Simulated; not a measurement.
Cost against result

Saddle point of CH6ClMgN, closed shell (CH₅N ([CH3][NH2]) + MgHCl ([MgH][Cl]) → CH₄ClMgN ([CH3][NH][Mg][Cl]) + H₂; bonds formed: H2–H4; dative contacts that become bonds: Mg1–N5; bonds broken: Mg1–H2, H4–N5), PBE0-D4/def2-TZVP structure:

Mg1  (-0.855, -0.255, -1.439)
H2  (1.070, -0.371, -1.752)
Cl3  (-2.550, -0.946, -2.641)
H4  (0.913, 0.132, -0.963)
N5  (0.020, 0.634, 0.102)
C6  (0.286, -0.051, 1.356)
H7  (0.017, 1.637, 0.245)
H8  (0.514, -1.107, 1.159)
H9  (1.151, 0.364, 1.885)
H10  (-0.565, -0.037, 2.048)
(Å)

Barriers are electronic and count from the start structure reached by relaxing down the imaginary mode.

Basis: as named in each row; cores frozen in the correlated methods. The outer core shell of Li, Na, Mg and K is correlated. The def2 sets are not built for correlating such inner shells, so the correlated values are less sure here. B3LYP uses VWN-RPA correlation. Extrapolation: Hartree–Fock as exp(−7.88 √X), correlation as X^−2.97.

Times are rough, for one single point on 4 threads of a shared host (Oxide Virtual Turin-like).

The estimate by CCSD(T) at an estimated basis limit (MP2 extrapolated from triple and quadruple zeta, plus CCSD(T) − MP2 in triple zeta) is 1.279 eV.

```csv
method,basis,time (s),barrier (eV),method less estimate
HF,STO-3G,under 1,1.878,0.599
PBE-D4,STO-3G,under 1,0.866,-0.413
SPW92,def2-SVP,under 1,1.011,-0.268
B3LYP-D4,6-31G,under 1,1.479,0.199
PBE-D4,def2-SVP,under 1,1.122,-0.158
PBE0-D4,def2-SVP,under 1,1.303,0.023
SPW92,def2-TZVPP,1,0.956,-0.323
PBE-D4,def2-TZVPP,2,1.063,-0.216
BLYP-D4,def2-TZVPP,2,1.125,-0.154
PBE0-D4,def2-TZVPP,2,1.232,-0.047
B3LYP-D4,def2-TZVPP,2,1.257,-0.023
BHLYP-D4,def2-TZVPP,2,1.462,0.182
r2SCAN-D4,def2-TZVPP,2,1.129,-0.150
CAM-B3LYP-D4,def2-TZVPP,2,1.334,0.055
r2SCAN0-D4,def2-TZVPP,3,1.264,-0.015
wB97M-V,def2-SVP,3,1.428,0.149
RPA on PBE,def2-TZVPP,3,1.333,0.054
CCSD(T),def2-SVP,3,1.468,0.188
B2PLYP,def2-TZVPP,4,1.260,-0.020
PBE-QIDH,def2-TZVPP,4,1.304,0.025
wB97X-V,def2-TZVPP,5,1.379,0.099
wB97M-V,def2-TZVPP,5,1.367,0.088
B97M-V,def2-TZVPP,6,1.384,0.105
MP2,def2-QZVPP,12,1.199,-0.080
CCSD(T),def2-TZVPP,61,1.340,0.061
```

All methods are single points on the PBE0-D4 structures.

The T1 diagnostic stays at or below 0.010.

Labels in which every atom is bracketed show which atoms are joined, not bond orders.
